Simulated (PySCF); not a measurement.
# Structure from 2D NMR

Compound of formula C8H11N. Correlations simulated from computed shifts and the bond graph:

HSQC (one-bond C–H):
```
  δH     δC
7.11  137.4
7.09  139.6
6.72  125.6
6.54  120.6
2.38   27.7
1.05   16.2
```

COSY cross peaks (H two or three bonds apart, from the bond graph; peaks can be absent where the dihedral angle is near 90°):
```
  δH    δH
7.11  6.72
7.11  6.54
7.09  6.72
2.38  1.05
```

HMBC (two and three bonds, from the bond graph):
```
  δH                                δC
7.11        154.4, 139.6, 125.6, 120.6
7.09  154.4, 137.4, 133.7, 125.6, 27.7
6.72        139.6, 137.4, 133.7, 120.6
6.54        154.4, 137.4, 133.7, 125.6
2.38         154.4, 139.6, 133.7, 16.2
1.05                       133.7, 27.7
```

Carbons without hydrogens: δ 154.4, 133.7.

PySCF 2.14 calculation with NMR shieldings at CAM-B3LYP/pcSseg-1/GIAO and geometry from PBE0-D3(BJ)/def2-SVP; isolated molecule, equivalent nuclei averaged, a single conformation, no relativistic terms.

δ = σ(ref) − σ, references computed at the same level: ¹H (31.33 ppm), ¹³C (182.45 ppm) vs TMS.

Exchangeable hydrogens are left out of these lists.

Which molecule is this?

Results:

`CCc1ccccc1N`.

Structure with atom numbers: `[CH3:1][CH2:2][c:3]1[cH:4][cH:5][cH:6][cH:7][c:8]1[NH2:9]` (H(Xn): hydrogen on atom n).

1. δC 154.4 is C8, an aromatic carbon bearing nitrogen.
2. δC 139.6 is C4, an aromatic CH (δH 7.09).
3. δC 137.4 is C6, an aromatic CH (δH 7.11).
4. δC 133.7 is C3, a substituted aromatic carbon.
5. δC 125.6 is C5, an aromatic CH (δH 6.72).
6. δC 120.6 is C7, an aromatic CH (δH 6.54).
7. δC 27.7 is C2, an sp3 CH2 on an aromatic ring (δH 2.38).
8. δC 16.2 is C1, a methyl carbon (δH 1.05).
9. HMBC from δH 7.11 reaches the proton-free carbon C8.
10. HMBC from δH 7.09 reaches the proton-free carbons C8, C3.
11. HMBC from δH 6.72 reaches the proton-free carbon C3.
12. HMBC from δH 6.54 reaches the proton-free carbons C8, C3.
13. COSY links 7.11–6.72, 7.11–6.54, 7.09–6.72, 2.38–1.05.

The data come from this structure; uniqueness wasn't tested.

OH/NH shifts are gas-phase values; hydrogen bonding in solution moves them, usually downfield. Shifts are as computed, not scaled to solution data. Of 1211 compounds with measured shifts, 218 miss one by over three times the rms of a fit or turn the order of signals round; such compounds aren't used in these exercises.

The CAM-B3LYP/pcSseg-1 NMR shielding run behind this (20 atoms in its input) took 70 s of wall time on one thread (processor not recorded).
